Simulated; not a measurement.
Values are calculated unless marked as measured or tabulated.
Species: Th II. Configuration: [Rn] 5f1 6d1 7s1 (not the ground configuration).

Code: a radial shooting solver on a logarithmic mesh with Libxc functionals. Model: Dirac Kohn-Sham, BLYP, spin-unpolarised, spherical densities, finite nucleus; open shells fill j = l - 1/2 first; Fermi nuclear charge, rms radius 5.7848 fm.

Energy parts (hartree):
| part | energy |
|---|---|
| total | -26523.1465 |
| kinetic | 32074.1489 |
| electron-nucleus | -68059.4012 |
| Hartree | 9922.7516 |
| exchange-correlation | -460.6458 |

Orbitals (lengths in bohr, moments of r in powers of bohr; r(max) is where P^2 peaks; r(90%) holds 90 % of the orbital's charge):
orbital  occ.  eigenvalue (hartree)      <r>    r(max)  r(90%)       <r^4>
1s1/2       2             -4030.480  0.01411  0.008453  0.0261   2.205e-07
2s1/2       2             -746.6877  0.05847   0.05021  0.0924  0.00003024
2p1/2       2             -720.1900  0.04745   0.03601  0.0801  0.00001738
2p3/2       4             -594.0122  0.05741   0.04469  0.0933  0.00003170
3s1/2       2             -187.1204   0.1521    0.1416   0.225    0.001078
3p1/2       2             -174.9274   0.1430    0.1311   0.216   0.0009162
3p3/2       4             -146.0304   0.1610    0.1484   0.241    0.001421
3d3/2       4             -126.3021   0.1390    0.1144   0.216   0.0009053
3d5/2       6             -120.3703   0.1443    0.1190   0.223    0.001028
4s1/2       2             -47.04732   0.3317    0.3156   0.475     0.02219
4p1/2       2             -41.56358   0.3303    0.3116   0.479     0.02271
4p3/2       4             -34.11612   0.3664    0.3455   0.530     0.03399
4d3/2       4             -25.26545   0.3643    0.3337   0.540     0.03629
4d5/2       6             -23.88773   0.3753    0.3436   0.556     0.04063
4f5/2       6             -12.27660   0.3677    0.2941   0.572     0.04574
4f7/2       8             -11.92546   0.3732    0.2985   0.580     0.04837
5s1/2       2             -10.38480   0.6986    0.6610   0.987      0.4189
5p1/2       2              -8.29324   0.7292    0.6820    1.04      0.5113
5p3/2       4              -6.58835   0.8089    0.7540    1.15      0.7746
5d3/2       4              -3.52165   0.9172    0.8226    1.34       1.393
5d5/2       6              -3.27238   0.9462    0.8469    1.38       1.581
5f5/2       1              -0.25226    1.711     1.167    2.87       36.11
5f7/2       0              -0.23124    1.777     1.193    3.01       43.84
6s1/2       2              -1.78184    1.555     1.424    2.21       10.51
6p1/2       2              -1.19157    1.748     1.561    2.52       17.54
6p3/2       4              -0.91746    1.984     1.756    2.87       29.47
6d3/2       1              -0.28568    3.052     2.447    4.66       200.6
6d5/2       0              -0.26749    3.191     2.556    4.87       239.5
7s1/2       1              -0.32425    3.933     3.499    5.65       437.8

The highest occupied level is 5f5/2 at -6.864 eV. The configuration is held as typed, so some empty levels lie below it. Summed over all electrons, <r^2> = 82.45 bohr^2, which gives a Langevin (diamagnetic) susceptibility term of -65.3 x 10^-6 cm^3/mol. The electron density at the nucleus is 5.218e+06 e/bohr^3.

The calculation behind this took 0.19 s (wall time) on one thread (processor not recorded).
